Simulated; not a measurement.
Two structures of C₂H₇NSi, singlet, reached by relaxing down either side of one saddle point (PBE0-D4/def2-TZVP). Energies are electronic, without zero-point energy. Computed with an electronic-structure code (basis: def2-TZVPP and def2-QZVPP); correlated methods freeze the cores. Extrapolation: Hartree–Fock as exp(−7.88 √X), correlation as X^−2.97. First:

```tsv
atom	x (Å)	y (Å)	z (Å)
H1	0.7444	1.9594	-1.1706
C2	0.9543	1.0258	-0.6471
C3	-0.3244	0.3849	-0.2030
Si4	-0.2257	-1.2623	0.7408
N5	-1.4257	0.9626	-0.4714
H6	1.6018	1.2278	0.2121
H7	1.5108	0.3546	-1.3090
H8	0.5559	-1.0967	1.9957
H9	-1.6132	-1.6887	1.0608
H10	0.4449	-2.2988	-0.0892
H11	-2.2234	0.4315	-0.1191
```

Second:

H1  (-0.887, 2.104, -0.537)
C2  (1.228, 0.615, -0.732)
C3  (0.061, 0.343, -0.135)
Si4  (-0.189, -1.335, 0.661)
N5  (-0.958, 1.269, 0.026)
H6  (1.433, 1.584, -1.183)
H7  (2.018, -0.123, -0.772)
H8  (-0.246, -1.219, 2.143)
H9  (-1.488, -1.911, 0.211)
H10  (0.923, -2.232, 0.264)
H11  (-1.896, 0.904, 0.054)
(Å)

Task: Which bonds change from the first to the second?

Result: C₂H₇NSi (CC(=N)[SiH3]) → C₂H₇NSi (C=C(N)[SiH3]); bonds formed: H1–N5; bonds broken: H1–C2.

Task: Give the saddle point's structure and its height above each. (To be estimated.)

Result: The calculation gives: 65.33 kcal/mol above the first and 64.67 kcal/mol above the second (CCSD(T) at an estimated basis limit (MP2 extrapolated from triple and quadruple zeta, plus CCSD(T) − MP2 in triple zeta)).
```json
{"atom": "H1", "x (Å)": "-0.1604", "y (Å)": "1.7113", "z (Å)": "-1.0832"}
{"atom": "C2", "x (Å)": "1.0642", "y (Å)": "0.8699", "z (Å)": "-0.7176"}
{"atom": "C3", "x (Å)": "-0.1167", "y (Å)": "0.2404", "z (Å)": "-0.1993"}
{"atom": "Si4", "x (Å)": "-0.2443", "y (Å)": "-1.4016", "z (Å)": "0.7182"}
{"atom": "N5", "x (Å)": "-1.1009", "y (Å)": "1.0613", "z (Å)": "-0.4808"}
{"atom": "H6", "x (Å)": "1.4014", "y (Å)": "1.6726", "z (Å)": "-0.0604"}
{"atom": "H7", "x (Å)": "1.8878", "y (Å)": "0.2825", "z (Å)": "-1.1176"}
{"atom": "H8", "x (Å)": "0.3177", "y (Å)": "-1.2271", "z (Å)": "2.0816"}
{"atom": "H9", "x (Å)": "-1.6519", "y (Å)": "-1.8696", "z (Å)": "0.8188"}
{"atom": "H10", "x (Å)": "0.5645", "y (Å)": "-2.3930", "z (Å)": "-0.0328"}
{"atom": "H11", "x (Å)": "-1.9616", "y (Å)": "1.0533", "z (Å)": "0.0731"}
```

No T1 diagnostic of these runs exceeds 0.017.

For scale, one of the runs: CCSD(T)/def2-TZVPP, 233 basis functions, launched by `dft run in.yaml --threads 4 --pin off --events-out ev --progress --plain --max-ram 9574MiB`. The run took 83 s on 4 CPU threads of an Arm Neoverse V1 (shared host), with 4.1 GiB of host memory at its peak.
